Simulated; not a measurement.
Calculated with an electronic-structure code (gas phase, PBE0-D4/def2-TZVP geometries, no zero-point term in ΔE). CBS: MP2 limit from def2 TZ/QZ plus the TZ coupled-cluster correction, frozen cores. This one scheme is used for every species. Functionals use def2-TZVPP. Each species was taken in one conformer, which may not be the lowest.

`SCBCl` + `C#C` → `C#CCS` + `BCl`  (formal exchange of groups at a C–B bond)

| species | RPA@PBE/def2-TZVPP energy (Eh) |
| --- | --- |
| `SCBCl` | -923.03976 |
| `C#C` | -77.33737 |
| `C#CCS` | -514.47469 |
| `BCl` | -485.89045 |

Question: Work out ΔE.

Answer: ΔE = (-514.47469) + (-485.89045) − (-923.03976) − (-77.33737) = 0.01199 Eh = +7.5 kcal/mol. CCSD(T)/CBS gives +8.9 kcal/mol.

Largest T1 diagnostic among the species: 0.013.

Leaving LDA and LC-ωPBE aside and taking each functional with its dispersion term where it has one, the values, not all of them listed here, spread over 1.7 kcal/mol, from BLYP-D4 to ωB97M-V. At CCSD(T), def2-SVP lies −1.7 kcal/mol from the extrapolated value and def2-TZVPP −0.4 kcal/mol. In def2-TZVPP, CCSD(T) changes the Hartree–Fock value by +1.3 kcal/mol (the triples alone add +0.0 kcal/mol) and MP2 changes it by +0.8 kcal/mol.

Wall-clock times of runs on species here (4 to 8 atoms): BLYP-D4/def2-TZVPP single point (4 runs), 0.35 to 3.4 s each; PBE0-D4/def2-TZVP vibrational analysis (4 runs), 3.1 s to 2.8 min each. They ran on 2 threads of AMD EPYC 7R13 or Intel Xeon Platinum 8259CL (where recorded). Some hosts were shared, so the times are rough. The program was a development build.
